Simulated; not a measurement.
The gradient vanishes at this geometry of Br3Ge.

```xyz
4

Br     2.0978    -0.7225    -0.1201
Ge    -0.0266    -0.0164     0.5845
Br    -1.6633    -1.4401    -0.3114
Br    -0.4079     2.1788    -0.1530
```
Charge 0, spin multiplicity 2.

Task: A frequency calculation with PBE/def2-TZVP, unrestricted as run follows. What does it show?

Result: Minimum. Harmonic wavenumbers (cm⁻¹): 75, 75, 104, 234, 291, 291. At this point <S²> = 0.75.
